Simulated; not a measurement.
A nudged elastic band was laid between two geometries of C2H11NSi3 (17 atoms, charge 0, multiplicity 1).

All numbers below come from RKS PBE-D4/6-31G*.

- movable images: 9
- climbing image: yes
- spring: 5.0 eV/Å²
- optimiser: quadratic models (default)
- start path: IDPP
- force threshold: 0.05 eV/Å
- iteration limit: 37
- end points: relaxed

Initial state:

```xyz
17
Properties=species:S:1:pos:R:3
N 0.900 -2.279 -0.292
Si 1.836 -0.796 -0.420
Si 0.463 0.951 -1.186
C -0.979 1.328 -0.045
C -0.829 1.177 1.496
Si -2.060 -0.010 0.731
H 1.375 -3.095 0.102
H 0.379 -2.563 -1.123
H 2.360 -0.502 0.960
H 3.058 -0.838 -1.316
H -0.039 0.626 -2.570
H 1.368 2.150 -1.338
H -1.550 2.216 -0.355
H -1.193 2.011 2.108
H 0.123 0.772 1.860
H -3.515 0.301 0.871
H -1.717 -1.447 0.558
```

Final state:

```xyz
17
Properties=species:S:1:pos:R:3
N 1.084 -2.492 -0.639
Si 1.772 -0.874 -0.539
Si 0.434 0.974 -1.170
C -0.968 1.338 0.033
C -0.710 1.271 1.566
Si -1.905 -0.024 0.934
H 0.348 -2.702 0.040
H 0.762 -2.783 -1.565
H 2.219 -0.699 0.887
H 2.989 -0.858 -1.423
H -0.142 0.727 -2.541
H 1.334 2.182 -1.294
H -1.606 2.178 -0.279
H -1.096 2.105 2.166
H 0.290 0.952 1.886
H -3.367 0.146 1.179
H -1.457 -1.441 0.800
```

**Question.** What changes between the two ends?

**Answer.** No bond is made or broken. The height of N1 over the plane of its neighbours goes from -0.29 to 0.32 Å.

**Question.** Give the energies along the band, and the barrier.

**Answer.** It converged. The highest image is number 5 of 0 to 10, 0.054 eV above the first end and 0.020 eV above the last; the last end lies 0.034 eV above the first. A vibrational analysis at the climbing image gives one clearly imaginary mode, 273i cm⁻¹: a first-order saddle point.

| image | path coordinate (Å) | energy (eV) | height of N1 over the plane of its neighbours (Å) |
| --- | --- | --- | --- |
| 0 | 0.00 | 0.000 | -0.29 |
| 1 | 0.16 | 0.001 | -0.29 |
| 2 | 0.32 | 0.005 | -0.27 |
| 3 | 0.48 | 0.018 | -0.20 |
| 4 | 0.63 | 0.043 | -0.05 |
| 5 | 0.79 | 0.054 | 0.12 |
| 6 | 1.04 | 0.046 | 0.26 |
| 7 | 1.29 | 0.039 | 0.29 |
| 8 | 1.54 | 0.035 | 0.31 |
| 9 | 1.79 | 0.034 | 0.31 |
| 10 | 2.03 | 0.034 | 0.32 |

**Question.** What is the geometry of the highest image?

**Answer.** 
```xyz
17
Properties=species:S:1:pos:R:3
N 1.004 -2.345 -0.554
Si 1.823 -0.807 -0.539
Si 0.450 0.993 -1.192
C -0.968 1.320 -0.002
C -0.752 1.170 1.532
Si -1.971 -0.056 0.807
H 1.002 -2.952 0.260
H 0.266 -2.570 -1.216
H 2.315 -0.607 0.871
H 3.052 -0.766 -1.416
H -0.098 0.737 -2.573
H 1.341 2.207 -1.307
H -1.579 2.190 -0.286
H -1.125 1.986 2.163
H 0.229 0.801 1.856
H -3.430 0.180 1.017
H -1.578 -1.481 0.618
```

**Question.** What are the harmonic wavenumbers there?

**Answer.** 273i, 34, 86, 96, 110, 147, 188, 263, 391, 404, 461, 488, 518, 556, 578, 618, 651, 703, 724, 761, 797, 810, 835, 869, 888, 903, 921, 935, 971, 978, 1050, 1203, 1418, 1564, 2110, 2124, 2142, 2149, 2208, 2244, 3058, 3062, 3140, 3532, 3635 cm⁻¹.

The run took 6.9 min on 2 threads of Arm Neoverse N1, on a shared host, peak memory 0.34 GiB.
